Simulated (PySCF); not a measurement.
# Relaxation of singlet [MdH4]-

Method: PBE0 in PySCF with Md Stuttgart RSC 1997 with ECP60, H def2-TZVP; scalar-relativistic core potentials, no spin–orbit coupling; density-fitted integrals. A (50,194) grid was used.

A start displaced from a saddle point along its imaginary mode, of C2 symmetry, held to at least that symmetry:

```xyz
5
charge -1 multiplicity 1, angstrom
Md    0.0000    0.0000   -0.0060
H     0.1128    1.9517   -0.3030
H    -0.1128   -1.9517   -0.3030
H     1.8340    0.1200    1.0741
H    -1.8340   -0.1200    1.0741
```

Optimiser trace:
```tsv
step	E − E(last) (kJ/mol)	largest gradient (Eh/bohr)
0	4.11	0.00516
1	1.97	0.00409
2	0.34	0.00148
3	0.15	0.00108
4	0.02	0.00025
5	0.00	0.00010
6	0.00	0.00005
```

It ends at C2 with Md–H 2.042 Å (×2), Md–H 2.099 Å (×2); H–Md–H 84.2° (×2), H–Md–H 106.5° (×2), H–Md–H 124.4°, H–Md–H 157.4°. A frequency run shows a minimum.

Final geometry:
```xyz
5
charge -1 multiplicity 1, angstrom
Md    0.0000    0.0000   -0.0044
H     0.2099    1.9909   -0.4052
H    -0.2099   -1.9909   -0.4052
H     1.8436    0.2196    0.9743
H    -1.8436   -0.2196    0.9743
```

Stability towards spin polarisation was not tested. The basis has no diffuse functions, which an anion would want. With an element this heavy the missing spin–orbit coupling can shift these numbers.

The relaxation took about 110 core-seconds on a shared host.
